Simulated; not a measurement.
A nudged elastic band was laid between two geometries of F4Hf + H3P (9 atoms, charge 0, multiplicity 1).

These are results of RKS r2SCAN-D4/def2-SVP, not measurements.

| Property | Result |
| --- | --- |
| movable images | 7 |
| climbing image | yes |
| spring | 5.0 eV/Å² |
| optimiser | quadratic models (default) |
| start path | through a guess of the saddle point |
| force threshold | 0.03 eV/Å |
| iteration limit | 60 |
| end points | relaxed |

Initial state:

```xyz
9
Properties=species:S:1:pos:R:3
Hf 0.118 -0.174 0.025
F 0.399 0.426 1.820
F 1.828 -0.200 -0.809
F -0.960 1.039 -0.988
F -0.543 -1.969 -0.048
P -3.303 -0.110 1.694
H -3.014 0.660 0.525
H -2.694 -1.297 1.177
H -2.120 0.313 2.376
```

Final state:

```xyz
9
Properties=species:S:1:pos:R:3
Hf -0.418 -0.206 -0.097
F -0.112 1.206 1.775
F 1.132 -1.052 0.632
F -0.301 1.466 -1.013
F -0.936 -1.397 -1.489
P -2.532 -0.353 1.523
H -3.573 -0.210 0.562
H -2.598 -1.768 1.673
H -0.952 1.001 2.205
```

What changes between the two ends?

Bonds broken: P6–H9. Bonds formed: Hf1–P6, F2–H9. F4Hf + H3P becomes F4H3HfP.

What energy profile does the band end with?

It converged. The highest image is number 7 of 0 to 8, 1.46 eV above the first end and 0.09 eV above the last; the last end lies 1.36 eV above the first. A vibrational analysis at the climbing image gives one clearly imaginary mode, 329i cm⁻¹: a first-order saddle point. The orbitals stay closed-shell, which can raise the energy where a bond breaks towards radicals; this wasn't checked here.

```tsv
image	path coordinate (Å)	energy (eV)	P6–H9 (Å)	Hf1–P6 (Å)	F2–H9 (Å)
0	0.00	0.00	1.43	3.81	2.58
1	0.76	0.02	1.43	3.98	2.61
2	1.51	0.07	1.43	4.23	2.61
3	2.27	0.10	1.43	4.35	2.59
4	3.02	0.14	1.43	4.16	2.40
5	3.78	0.32	1.43	3.63	2.08
6	4.53	0.70	1.46	3.12	1.73
7	5.29	1.46	1.83	2.79	1.08
8	6.10	1.36	2.19	2.67	0.97
```

What is the geometry of the highest image?


```xyz
9
Properties=species:S:1:pos:R:3:forces:R:3
Hf -0.433 -0.121 0.016 0.00 0.00 0.00
F -0.190 1.188 1.769 -0.01 0.00 0.00
F 1.184 -1.010 0.491 0.00 0.00 0.00
F -0.324 1.410 -1.113 0.00 0.00 0.00
F -1.222 -1.398 -1.164 0.00 0.00 0.00
P -2.609 -0.321 1.744 0.00 0.00 0.00
H -3.257 -0.117 0.489 0.00 0.00 0.00
H -2.285 -1.695 1.535 0.00 -0.01 0.00
H -1.152 0.751 2.006 0.01 0.01 0.00
```

What are the harmonic wavenumbers there?

329i, 46, 121, 142, 147, 178, 181, 187, 204, 349, 368, 427, 660, 672, 675, 869, 986, 1050, 1768, 2398, 2420 cm⁻¹.

The band took 26 iterations and of the order of 50 core-minutes.

The run took 12 min on 4 threads of AMD EPYC 7R43 64-Core Processor (Zen 3) (shared host), peak memory 0.25 GiB.
